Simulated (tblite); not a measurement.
Compound: C5H11OS (doublet state).
Atom-mapped SMILES: `[CH2:1][O:2][C:3]([CH3:4])([CH3:5])[S:6][CH3:7]` (hydrogens: H8, H9 on C1; H10, H11, H12 on C4; H13, H14, H15 on C5; H16, H17, H18 on C7)

Structure optimised with GFN2-xTB, isolated species. This method treats the open shell by occupation alone, without spin polarisation.

**Question.** List the bond lengths, angles and torsions at this level.

**Answer.** 
```json
{"bond": "C1–O2", "length (pm)": "135.9"}
{"bond": "O2–C3", "length (pm)": "139.4"}
{"bond": "C3–C4, C3–C5", "length (pm)": "152.4"}
{"bond": "C3–S6", "length (pm)": "188.1"}
{"bond": "S6–C7", "length (pm)": "181.3"}
{"bond": "C1–H8", "length (pm)": "107.2"}
{"bond": "C1–H9", "length (pm)": "107.5"}
{"bond": "C4–H10 and 5 like bonds", "length (pm)": "108.7"}
{"bond": "C7–H16, C7–H17, C7–H18", "length (pm)": "108.6"}
```

Bonds in one row agree within 1 pm and their mean is given. A selection of angles:
```json
{"angle": "O2–C1–H8", "degrees": "113.0"}
{"angle": "O2–C1–H9", "degrees": "119.8"}
{"angle": "H8–C1–H9", "degrees": "121.4"}
{"angle": "C1–O2–C3", "degrees": "118.8"}
{"angle": "O2–C3–C4", "degrees": "113.4"}
{"angle": "O2–C3–C5", "degrees": "107.2"}
{"angle": "O2–C3–S6", "degrees": "109.4"}
{"angle": "C4–C3–C5", "degrees": "111.4"}
{"angle": "C4–C3–S6", "degrees": "105.8"}
{"angle": "C5–C3–S6", "degrees": "109.7"}
{"angle": "C3–C4–H10", "degrees": "109.4"}
{"angle": "C3–C4–H11", "degrees": "110.9"}
{"angle": "H10–C4–H11", "degrees": "109.0"}
{"angle": "H13–C5–H15", "degrees": "108.2"}
{"angle": "C3–S6–C7", "degrees": "100.2"}
{"angle": "S6–C7–H16", "degrees": "110.1"}
{"angle": "S6–C7–H18", "degrees": "106.6"}
{"angle": "H16–C7–H17", "degrees": "111.1"}
{"angle": "H16–C7–H18", "degrees": "110.0"}
```

Torsions: C1–O2–C3–C4 55° (synclinal); O2–C3–S6–C7 -55° (synclinal). The mirror-image conformer, all signs reversed, is as good.

The C–O distances run from 1.359 Å (C1–O2, drawn single) to 1.394 Å (O2–C3, drawn single), a spread of 0.035 Å. S6 (sulfur bonded to 2 C) is bent (angle 100.2°). C1 (carbon bonded to O and 2 H) has angles 121.4°, 119.8° and 113.0°, sum 354.2°, 0.16 Å off the plane of its three neighbours. O2 (oxygen bonded to 2 C) is bent (angle 118.8°). Of the pairs four or more bonds apart, O2···H17 is among the closest relative to their van der Waals radii: 2.51 Å, 92 % of the sum of Bondi's values. The C–S distances run from 1.813 Å (S6–C7, drawn single) to 1.881 Å (C3–S6, drawn single), a spread of 0.068 Å.

Point group: C1 (no symmetry element, even within 0.4 Å). Its GFN2-xTB frequencies are all real (lowest 77 cm⁻¹). Torsions: H–C1–O2–C3 172° and 19°, C1–O2–C3–C4 55°, O2–C3–S6–C7 -55°. 3 starts were optimised and ended at 0.00, 1.58 and 2.50 kcal/mol (GFN2-xTB); the lowest of these is shown.

All values are computed, not measured.

Wall time of the runs with 18 atoms in the input: GFN2-xTB geometry optimisation, 0.5 s; GFN2-xTB harmonic vibrations run, 0.52 s. They ran on one thread of Arm Neoverse V2. Each time covers all that its run computed. The hosts were shared, so the times are rough.
